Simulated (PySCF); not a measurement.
How methods differ on the ionisation energy of Bk⁸⁵⁺

Bk⁸⁵⁺ [Ne] 3s2 (1S) → Bk⁸⁶⁺ [Ne] 3s1 (2S), as a difference of total energies. Computed with PySCF 2.14 in an uncontracted even-tempered set (16 s from 33 bohr⁻², ratio 2.5; 13 p from 43 bohr⁻², ratio 2.5; 4 d from 150 bohr⁻², ratio 2.7; 4 f from 230 bohr⁻², ratio 2.7), with the spin-free X2C one-electron Hamiltonian (Gaussian nucleus). Correlated levels: outer shells: 1s2 frozen; virtual orbitals above 40 to 60 times the deepest correlated orbital energy dropped. The calculations carry no spin-orbit coupling.

| method | ionisation energy (eV) |
| --- | --- |
| UHF | 13735.0 |
| LDA | 13740.9 |
| PBE | 13749.7 |
| PBE0 | 13746.3 |
| r2SCAN | 13734.8 |
| PBEsol | 13743.6 |
| M06-2X | 13742.7 |
| MP2 (outer shells) | 13738.1 |
| SCS-MP2 (outer shells) | 13738.3 |

Q: How much does correlation contribute at MP2 (outer shells)?

A: 13738.1 − (13735.0) = 3.1 eV, measured against UHF.

Breit and QED terms and the two-electron picture change are absent.

For comparison: 13720 ± 220 eV (theoretical estimate listed by NIST; NIST Atomic Spectra Database, ionization energies).
